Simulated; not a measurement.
The multiplicity was assumed; other spin states weren't computed. def2 core potentials replace the inner electrons of Mo. The geometry has Oh symmetry (within 0.05 Å) and had no frequency check at the DFT level, so a distortion to lower symmetry isn't ruled out.

## [Mo6Br14]2- (charge -2, multiplicity 1)

Level of theory: PBE0-D3(BJ)/def2-SVPD // PBE-D3(BJ)/def2-SVP run with an electronic-structure code.

| Property | Result |
|---|---|
| HOMO | -1.61 eV |
| total energy | -36440.2416 Ha |
| cost | very roughly 29 core-minutes |

Bond lengths (Å): Mo1–Mo2 2.652, Mo1–Mo3 2.652, Mo1–Mo5 2.652, Mo1–Mo6 2.652, Mo1–Br7 2.637, Mo1–Br8 2.637, Mo1–Br9 2.637, Mo1–Br10 2.637, Mo1–Br15 2.606, Mo2–Mo3 2.652, Mo2–Mo4 2.652, Mo2–Mo6 2.652, Mo2–Br7 2.637, Mo2–Br8 2.637, Mo2–Br11 2.637, Mo2–Br12 2.637, Mo2–Br16 2.606, Mo3–Mo4 2.652, Mo3–Mo5 2.652, Mo3–Br7 2.637, Mo3–Br9 2.637, Mo3–Br11 2.637, Mo3–Br13 2.637, Mo3–Br17 2.606, Mo4–Mo5 2.652, Mo4–Mo6 2.652, Mo4–Br11 2.637, Mo4–Br12 2.637, Mo4–Br13 2.637, Mo4–Br14 2.637, Mo4–Br18 2.606, Mo5–Mo6 2.652, Mo5–Br9 2.637, Mo5–Br10 2.637, Mo5–Br13 2.637, Mo5–Br14 2.637, Mo5–Br19 2.606, Mo6–Br8 2.637, Mo6–Br10 2.637, Mo6–Br12 2.637, Mo6–Br14 2.637, Mo6–Br20 2.606. Bond angles (°): Mo2–Mo1–Mo3 60.0, Mo2–Mo1–Mo5 90.0, Mo2–Mo1–Mo6 60.0, Mo2–Mo1–Br7 59.8, Mo2–Mo1–Br8 59.8, Mo2–Mo1–Br9 119.8, Mo2–Mo1–Br10 119.8, Mo2–Mo1–Br15 135.0, Mo3–Mo1–Mo5 60.0, Mo3–Mo1–Mo6 90.0, Mo3–Mo1–Br7 59.8, Mo3–Mo1–Br8 119.8, Mo3–Mo1–Br9 59.8, Mo3–Mo1–Br10 119.8, Mo3–Mo1–Br15 135.0, Mo5–Mo1–Mo6 60.0, Mo5–Mo1–Br7 119.8, Mo5–Mo1–Br8 119.8, Mo5–Mo1–Br9 59.8, Mo5–Mo1–Br10 59.8, Mo5–Mo1–Br15 135.0, Mo6–Mo1–Br7 119.8, Mo6–Mo1–Br8 59.8, Mo6–Mo1–Br9 119.8, Mo6–Mo1–Br10 59.8, Mo6–Mo1–Br15 135.0, Br7–Mo1–Br8 90.0, Br7–Mo1–Br9 90.0, Br7–Mo1–Br10 179.6, Br7–Mo1–Br15 90.2, Br8–Mo1–Br9 179.6, Br8–Mo1–Br10 90.0, Br8–Mo1–Br15 90.2, Br9–Mo1–Br10 90.0, Br9–Mo1–Br15 90.2, Br10–Mo1–Br15 90.2, Mo1–Mo2–Mo3 60.0, Mo1–Mo2–Mo4 90.0, Mo1–Mo2–Mo6 60.0, Mo1–Mo2–Br7 59.8, Mo1–Mo2–Br8 59.8, Mo1–Mo2–Br11 119.8, Mo1–Mo2–Br12 119.8, Mo1–Mo2–Br16 135.0, Mo3–Mo2–Mo4 60.0, Mo3–Mo2–Mo6 90.0, Mo3–Mo2–Br7 59.8, Mo3–Mo2–Br8 119.8, Mo3–Mo2–Br11 59.8, Mo3–Mo2–Br12 119.8, Mo3–Mo2–Br16 135.0, Mo4–Mo2–Mo6 60.0, Mo4–Mo2–Br7 119.8, Mo4–Mo2–Br8 119.8, Mo4–Mo2–Br11 59.8, Mo4–Mo2–Br12 59.8, Mo4–Mo2–Br16 135.0, Mo6–Mo2–Br7 119.8, Mo6–Mo2–Br8 59.8, Mo6–Mo2–Br11 119.8, Mo6–Mo2–Br12 59.8, Mo6–Mo2–Br16 135.0, Br7–Mo2–Br8 90.0, Br7–Mo2–Br11 90.0, Br7–Mo2–Br12 179.5, Br7–Mo2–Br16 90.2, Br8–Mo2–Br11 179.5, Br8–Mo2–Br12 90.0, Br8–Mo2–Br16 90.2, Br11–Mo2–Br12 90.0, Br11–Mo2–Br16 90.2, Br12–Mo2–Br16 90.2, Mo1–Mo3–Mo2 60.0, Mo1–Mo3–Mo4 90.0, Mo1–Mo3–Mo5 60.0, Mo1–Mo3–Br7 59.8, Mo1–Mo3–Br9 59.8, Mo1–Mo3–Br11 119.8, Mo1–Mo3–Br13 119.8, Mo1–Mo3–Br17 135.0, Mo2–Mo3–Mo4 60.0, Mo2–Mo3–Mo5 90.0, Mo2–Mo3–Br7 59.8, Mo2–Mo3–Br9 119.8, Mo2–Mo3–Br11 59.8, Mo2–Mo3–Br13 119.8, Mo2–Mo3–Br17 135.0, Mo4–Mo3–Mo5 60.0, Mo4–Mo3–Br7 119.8, Mo4–Mo3–Br9 119.8, Mo4–Mo3–Br11 59.8, Mo4–Mo3–Br13 59.8, Mo4–Mo3–Br17 135.0, Mo5–Mo3–Br7 119.8, Mo5–Mo3–Br9 59.8, Mo5–Mo3–Br11 119.8, Mo5–Mo3–Br13 59.8, Mo5–Mo3–Br17 135.0, Br7–Mo3–Br9 90.0, Br7–Mo3–Br11 90.0, Br7–Mo3–Br13 179.5, Br7–Mo3–Br17 90.2, Br9–Mo3–Br11 179.5, Br9–Mo3–Br13 90.0, Br9–Mo3–Br17 90.2, Br11–Mo3–Br13 90.0, Br11–Mo3–Br17 90.2, Br13–Mo3–Br17 90.2, Mo2–Mo4–Mo3 60.0, Mo2–Mo4–Mo5 90.0, Mo2–Mo4–Mo6 60.0, Mo2–Mo4–Br11 59.8, Mo2–Mo4–Br12 59.8, Mo2–Mo4–Br13 119.8, Mo2–Mo4–Br14 119.8, Mo2–Mo4–Br18 135.0, Mo3–Mo4–Mo5 60.0, Mo3–Mo4–Mo6 90.0, Mo3–Mo4–Br11 59.8, Mo3–Mo4–Br12 119.8, Mo3–Mo4–Br13 59.8, Mo3–Mo4–Br14 119.8, Mo3–Mo4–Br18 135.0, Mo5–Mo4–Mo6 60.0, Mo5–Mo4–Br11 119.8, Mo5–Mo4–Br12 119.8, Mo5–Mo4–Br13 59.8, Mo5–Mo4–Br14 59.8, Mo5–Mo4–Br18 135.0, Mo6–Mo4–Br11 119.8, Mo6–Mo4–Br12 59.8, Mo6–Mo4–Br13 119.8, Mo6–Mo4–Br14 59.8, Mo6–Mo4–Br18 135.0, Br11–Mo4–Br12 90.0, Br11–Mo4–Br13 90.0, Br11–Mo4–Br14 179.6, Br11–Mo4–Br18 90.2, Br12–Mo4–Br13 179.6, Br12–Mo4–Br14 90.0, Br12–Mo4–Br18 90.2, Br13–Mo4–Br14 90.0, Br13–Mo4–Br18 90.2, Br14–Mo4–Br18 90.2, Mo1–Mo5–Mo3 60.0, Mo1–Mo5–Mo4 90.0, Mo1–Mo5–Mo6 60.0, Mo1–Mo5–Br9 59.8, Mo1–Mo5–Br10 59.8, Mo1–Mo5–Br13 119.8, Mo1–Mo5–Br14 119.8, Mo1–Mo5–Br19 135.0, Mo3–Mo5–Mo4 60.0, Mo3–Mo5–Mo6 90.0, Mo3–Mo5–Br9 59.8, Mo3–Mo5–Br10 119.8, Mo3–Mo5–Br13 59.8, Mo3–Mo5–Br14 119.8, Mo3–Mo5–Br19 135.0, Mo4–Mo5–Mo6 60.0, Mo4–Mo5–Br9 119.8, Mo4–Mo5–Br10 119.8, Mo4–Mo5–Br13 59.8, Mo4–Mo5–Br14 59.8, Mo4–Mo5–Br19 135.0, Mo6–Mo5–Br9 119.8, Mo6–Mo5–Br10 59.8, Mo6–Mo5–Br13 119.8, Mo6–Mo5–Br14 59.8, Mo6–Mo5–Br19 135.0, Br9–Mo5–Br10 90.0, Br9–Mo5–Br13 90.0, Br9–Mo5–Br14 179.5, Br9–Mo5–Br19 90.2, Br10–Mo5–Br13 179.5, Br10–Mo5–Br14 90.0, Br10–Mo5–Br19 90.2, Br13–Mo5–Br14 90.0, Br13–Mo5–Br19 90.2, Br14–Mo5–Br19 90.2, Mo1–Mo6–Mo2 60.0, Mo1–Mo6–Mo4 90.0, Mo1–Mo6–Mo5 60.0, Mo1–Mo6–Br8 59.8, Mo1–Mo6–Br10 59.8, Mo1–Mo6–Br12 119.8, Mo1–Mo6–Br14 119.8, Mo1–Mo6–Br20 135.0, Mo2–Mo6–Mo4 60.0, Mo2–Mo6–Mo5 90.0, Mo2–Mo6–Br8 59.8, Mo2–Mo6–Br10 119.8, Mo2–Mo6–Br12 59.8, Mo2–Mo6–Br14 119.8, Mo2–Mo6–Br20 135.0, Mo4–Mo6–Mo5 60.0, Mo4–Mo6–Br8 119.8, Mo4–Mo6–Br10 119.8, Mo4–Mo6–Br12 59.8, Mo4–Mo6–Br14 59.8, Mo4–Mo6–Br20 135.0, Mo5–Mo6–Br8 119.8, Mo5–Mo6–Br10 59.8, Mo5–Mo6–Br12 119.8, Mo5–Mo6–Br14 59.8, Mo5–Mo6–Br20 135.0, Br8–Mo6–Br10 90.0, Br8–Mo6–Br12 90.0, Br8–Mo6–Br14 179.5, Br8–Mo6–Br20 90.2, Br10–Mo6–Br12 179.5, Br10–Mo6–Br14 90.0, Br10–Mo6–Br20 90.2, Br12–Mo6–Br14 90.0, Br12–Mo6–Br20 90.2, Br14–Mo6–Br20 90.2, Mo1–Br7–Mo2 60.4, Mo1–Br7–Mo3 60.4, Mo2–Br7–Mo3 60.4, Mo1–Br8–Mo2 60.4, Mo1–Br8–Mo6 60.4, Mo2–Br8–Mo6 60.4, Mo1–Br9–Mo3 60.4, Mo1–Br9–Mo5 60.4, Mo3–Br9–Mo5 60.4, Mo1–Br10–Mo5 60.4, Mo1–Br10–Mo6 60.4, Mo5–Br10–Mo6 60.4, Mo2–Br11–Mo3 60.4, Mo2–Br11–Mo4 60.4, Mo3–Br11–Mo4 60.4, Mo2–Br12–Mo4 60.4, Mo2–Br12–Mo6 60.4, Mo4–Br12–Mo6 60.4, Mo3–Br13–Mo4 60.4, Mo3–Br13–Mo5 60.4, Mo4–Br13–Mo5 60.4, Mo4–Br14–Mo5 60.4, Mo4–Br14–Mo6 60.4, Mo5–Br14–Mo6 60.4.
Charge -2, spin multiplicity 1.
